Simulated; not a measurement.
def2 core potentials replace the inner electrons of Sb.

# SbSi34H36 nanodot (central Si replaced) (charge 0, multiplicity 2)

The numbers are results of PBE-D3(BJ)/def2-SVP, not measurements.

The highest occupied spin orbital is -3.59 eV and the dipole moment is 0.56 D. The vertical ionisation energy (Delta-SCF) is 4.98 eV, the vertical electron affinity (Delta-SCF) comes out as 1.92 eV and the total energy is -10097.2974 Ha.

```xyz
71

Sb     0.0075    -0.2850     0.0106
Si    -1.7076    -1.4960     1.7079
Si    -1.4050     1.3545    -1.4046
Si     1.7031    -1.4900    -1.7025
Si     1.4181     1.3674     1.4167
Si    -2.8131    -2.7469     0.0560
Si    -2.7369    -0.0472    -2.7368
Si    -2.9378     0.0493     2.9363
Si    -2.7245     2.6694     0.0293
Si     0.0562    -2.7458    -2.8126
Si    -0.0567    -2.7508     2.8128
Si     0.0286     2.6696    -2.7238
Si    -0.0304     2.6768     2.7270
Si     2.8117    -2.7495    -0.0564
Si     2.9349     0.0502    -2.9361
Si     2.7445    -0.0456     2.7441
Si     2.7277     2.6777    -0.0308
Si    -4.1125    -1.3552    -1.3348
Si    -4.1417     1.3673     1.3919
Si    -1.3259    -3.9675    -1.3265
Si    -1.3343    -1.3548    -4.1130
Si    -1.3921     1.3676     4.1388
Si    -1.3572     4.0519     1.3538
Si     1.3259    -3.9737     1.3261
Si     1.3344    -1.3553     4.1103
Si     1.3918     1.3682    -4.1416
Si     1.3537     4.0523    -1.3573
Si     4.1111    -1.3551     1.3340
Si     4.1399     1.3684    -1.3926
Si    -5.4847     0.0207    -0.0013
Si    -0.0019    -5.3879    -0.0015
Si     0.0000     0.0205    -5.4850
Si    -0.0014     0.0187     5.4825
Si    -0.0033     5.4202    -0.0030
Si     5.4832     0.0183    -0.0025
H     -3.7274    -3.7711     0.6905
H     -3.6074     0.8311    -3.6075
H     -3.9226    -0.5347     3.9296
H     -3.5926     3.5336    -0.8612
H      0.6951    -3.7676    -3.7264
H     -0.6876    -3.7684     3.7372
H     -0.8619     3.5332    -3.5922
H      0.8459     3.5475     3.6027
H      3.7347    -3.7652    -0.6919
H      3.9261    -0.5376    -3.9200
H      3.6242     0.8142     3.6242
H      3.6035     3.5481     0.8455
H     -4.9692    -2.2423    -2.2109
H     -5.0255     2.3224     2.1646
H     -2.2282    -4.7841    -2.2271
H     -2.2105    -2.2413    -4.9701
H     -2.1660     2.3200     5.0244
H     -2.2427     4.9016     2.2373
H      2.2246    -4.7957     2.2260
H      2.2091    -2.2414     4.9693
H      2.1648     2.3235    -5.0247
H      2.2364     4.9023    -2.2433
H      4.9704    -2.2408     2.2089
H      5.0256     2.3204    -2.1667
H     -6.3377     0.9060    -0.8771
H     -6.3981    -0.8408     0.8365
H      0.8656    -6.2658    -0.8698
H     -0.8705    -6.2657     0.8657
H      0.8386    -0.8421    -6.3967
H     -0.8748     0.9045    -6.3403
H      0.8716     0.9010     6.3415
H     -0.8428    -0.8455     6.3904
H      0.8606     6.3060     0.8609
H     -0.8705     6.2996    -0.8704
H      6.3437     0.8994     0.8700
H      6.3898    -0.8468    -0.8443
```
Charge 0, spin multiplicity 2.
